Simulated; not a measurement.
Reactions of C₃H₁₀BN (`BCC(C)N`).

Isolated molecules relaxed with PBE0-D4/def2-TZVP; ΔE leaves out vibrations. CBS: MP2 limit from def2 TZ/QZ plus the TZ coupled-cluster correction, frozen cores. This one scheme is used for every species. Double bonds are as drawn, so ΔE can hold a change between cis and trans. Functionals use def2-TZVPP. B3LYP here is the variant with VWN-RPA as its local correlation; programs differ in this. Elements past krypton have def2 core potentials. For I outer-core shells are correlated without core-valence functions, which leaves a few kJ/mol of doubt a bond. Each species was taken in one conformer, which may not be the lowest. Close contacts that the SMILES don't draw, and that count in the energies: I···B 2.50 Å in `BCI`.

```json
{"reaction": "`BCC(C)N` + `C/C=C(\\F)OC` → `BO/C(F)=C/C` + `CCC(C)N`", "CCSD/CBS(def2) (kJ/mol)": "-176", "HF/CBS(def2) (kJ/mol)": "-173", "B2PLYP (kJ/mol)": "-177", "B3LYP-D4 (kJ/mol)": "-175", "CCSD(T)/CBS(def2) (kJ/mol)": "-177"}
{"reaction": "`BCC(C)N` + `C/C=C(\\N)O` → `B/C(O)=C/C` + `CC(N)CN`", "CCSD/CBS(def2) (kJ/mol)": "-4", "HF/CBS(def2) (kJ/mol)": "-1", "B2PLYP (kJ/mol)": "-7", "B3LYP-D4 (kJ/mol)": "-7", "CCSD(T)/CBS(def2) (kJ/mol)": "-6"}
{"reaction": "`BCC(C)N` + `C[SiH](F)[SiH2]N` → `B[SiH2][SiH](C)F` + `CC(N)CN`", "CCSD/CBS(def2) (kJ/mol)": "122", "HF/CBS(def2) (kJ/mol)": "131", "B2PLYP (kJ/mol)": "121", "B3LYP-D4 (kJ/mol)": "118", "CCSD(T)/CBS(def2) (kJ/mol)": "120"}
{"reaction": "`BCC(C)N` + `N[SiH3]` → `CC(N)N[SiH3]` + `BC`", "CCSD/CBS(def2) (kJ/mol)": "12", "HF/CBS(def2) (kJ/mol)": "6", "B2PLYP (kJ/mol)": "7", "B3LYP-D4 (kJ/mol)": "4", "CCSD(T)/CBS(def2) (kJ/mol)": "11"}
{"reaction": "`BCC(C)N` → `CCCBN`", "CCSD/CBS(def2) (kJ/mol)": "-199", "HF/CBS(def2) (kJ/mol)": "-195", "B2PLYP (kJ/mol)": "-204", "B3LYP-D4 (kJ/mol)": "-203", "CCSD(T)/CBS(def2) (kJ/mol)": "-199"}
{"reaction": "`BCC(C)N` + BH₃ → `BCC(B)C` + NH₃", "CCSD/CBS(def2) (kJ/mol)": "-75", "HF/CBS(def2) (kJ/mol)": "-15", "B2PLYP (kJ/mol)": "-76", "B3LYP-D4 (kJ/mol)": "-73", "CCSD(T)/CBS(def2) (kJ/mol)": "-85"}
{"reaction": "`BCC(C)N` + `CNC(C)=O` → `CC(=O)N(C)C` + `BCCN`", "CCSD/CBS(def2) (kJ/mol)": "43", "HF/CBS(def2) (kJ/mol)": "42", "B2PLYP (kJ/mol)": "40", "B3LYP-D4 (kJ/mol)": "38", "CCSD(T)/CBS(def2) (kJ/mol)": "42"}
{"reaction": "`BCC(C)N` + `OC[SiH2]Cl` → `BOC[SiH2]Cl` + `CC(C)N`", "CCSD/CBS(def2) (kJ/mol)": "-150", "HF/CBS(def2) (kJ/mol)": "-159", "B2PLYP (kJ/mol)": "-157", "B3LYP-D4 (kJ/mol)": "-154", "CCSD(T)/CBS(def2) (kJ/mol)": "-150"}
{"reaction": "`BCC(C)N` + HI → `BCI` + `CCN`", "CCSD/CBS(def2) (kJ/mol)": "-16", "HF/CBS(def2) (kJ/mol)": "-1", "B2PLYP (kJ/mol)": "-20", "B3LYP-D4 (kJ/mol)": "-16", "CCSD(T)/CBS(def2) (kJ/mol)": "-21"}
{"reaction": "`BCC(C)N` + `C=CCC` → `B/C=C/CC` + `CC(C)N`", "CCSD/CBS(def2) (kJ/mol)": "-33", "HF/CBS(def2) (kJ/mol)": "-39", "B2PLYP (kJ/mol)": "-39", "B3LYP-D4 (kJ/mol)": "-38", "CCSD(T)/CBS(def2) (kJ/mol)": "-34"}
```

Largest T1 diagnostic: 0.014, for `CNC(C)=O`.

Wall times of runs on species here (2 to 16 atoms): PBE0-D4/def2-TZVPP single point (27 runs), 0.35 to 11 s each on 2 to 4 threads, plus one NVIDIA H100 GPU for one of the runs; B3LYP-D4/def2-TZVPP single point (27 runs), 0.4 to 9 s each on 2 to 4 threads, plus one NVIDIA H100 GPU for one of the runs; PBE0-D4/def2-TZVP relaxation (27 runs), 2 s to 1.9 min each on 2 to 4 threads, plus one NVIDIA H100 GPU for one of the runs; PBE0-D4/def2-TZVP vibrational analysis (16 runs), 3.5 s to 5.4 min each on 2 to 4 threads, plus one NVIDIA H100 GPU for one of the runs; CCSD(T)/def2-TZVPP single point (27 runs), 0.8 s to 18 min each on 2 to 4 threads, plus one NVIDIA H100 GPU for one of the runs. They ran on various AMD EPYC, Arm Neoverse and Intel Xeon processors (where recorded). Some hosts and some GPUs were shared, so the times are rough. The program was a development build.
